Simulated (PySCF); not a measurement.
Compound: cyclopropylboronic acid, C₃H₇BO₂.
SMILES with atom numbers: `[OH:1][B:2]([OH:3])[CH:4]1[CH2:5][CH2:6]1`

Structure used (PBE0-D3(BJ)/def2-SVP), in Å, numbered top down from 1:
```
atom  x, y, z in Å
O1     1.0673    1.6038   -0.1846
B2     1.1722    0.2462   -0.2158
O3     2.4088   -0.2918   -0.4504
C4    -0.1126   -0.6077    0.0145
C5    -1.4381   -0.0756   -0.4940
C6    -1.1710   -0.0875    0.9669
H7     1.9192    2.0257   -0.3393
H8     2.3984   -1.2525   -0.4563
H9    -0.0115   -1.6992   -0.0127
H10   -1.4224    0.8881   -1.0097
H11   -2.1510   -0.7983   -0.8999
H12   -0.9716    0.8683    1.4586
H13   -1.6964   -0.8184    1.5874
```

NICS is the negative of the GIAO shielding at a point without a nucleus: at the ring centre (0) and 1 Å above and below it (1); zz is the component along the ring normal. Level: GIAO PBE0/pcSseg-1 (PySCF, non-relativistic, gas phase) on the PBE0-D3(BJ)/def2-SVP geometry, one conformer.

Ring bond lengths (Å), with Mayer bond orders in brackets: C4–C5 1.516 (0.94), C5–C6 1.485 (0.99), C6–C4 1.516 (0.94).

Problem. What do the NICS probes read (ppm)?

Solution. 
| ring | type | NICS(0) | NICS(1), two faces | NICS(1)zz, two faces | rms pucker (Å) | centre to ring atoms, mean (Å) |
| --- | --- | --- | --- | --- | --- | --- |
| C4–C5–C6 | 3-membered carbocycle; formal bonds all single | -45.1 | -8.6 / -8.9 | -24.5 / -26.4 | 0.00 | 0.87 |

Problem. What do they say, and how far can they be read as aromaticity?

Solution. 
- C4–C5–C6: mean NICS(1)zz -25.4 ppm, shielded. C4, C5, C6 have four or more neighbours, and the NICS criterion for π rings isn't applied. NICS(0) lies 36 ppm below the mean NICS(1).

Problem. List the ring angles and the Hirshfeld charges of the ring atoms.

Solution. 
- C4–C5–C6: C4 58.7° (-0.128 e), C5 60.7° (-0.084 e), C6 60.7° (-0.084 e); sum 180.0° against 180° for a flat convex ring.

Problem. What are the shieldings of the ring atoms and their hydrogens in the same run (means over atoms taken as equivalent)?

Solution. 
```json
{"atoms": "C4", "environment": "sp3 carbon bound to boron", "σ isotropic (ppm)": "188.0"}
{"atoms": "C5 (×2)", "environment": "three-membered-ring carbon", "σ isotropic (ppm)": "177.8"}
{"atoms": "H9", "environment": "methine hydrogen", "σ isotropic (ppm)": "32.07"}
{"atoms": "H10 (×2)", "environment": "methylene hydrogen", "σ isotropic (ppm)": "30.60"}
{"atoms": "H11 (×2)", "environment": "methylene hydrogen", "σ isotropic (ppm)": "30.71"}
```

Problem. How do the values depend on the level or the medium?

Solution. 
| level | NICS(0), C4–C5–C6 | mean NICS(1)zz, C4–C5–C6 |
| --- | --- | --- |
| PBE0/pcSseg-1, gas | -45.1 | -25.4 |
| wB97X-D/pcSseg-2, gas | -45.9 | -26.7 |

The geometry is the same throughout.

Wall time of the runs with 13 atoms in the input: PBE0/pcSseg-1 NMR shielding, 11 s; wB97X-D/pcSseg-2 NMR shielding, 57 s. They ran on one thread of Intel Xeon Platinum 8488C. Each time covers all that its run computed. The hosts were shared with other jobs, which can slow a run.
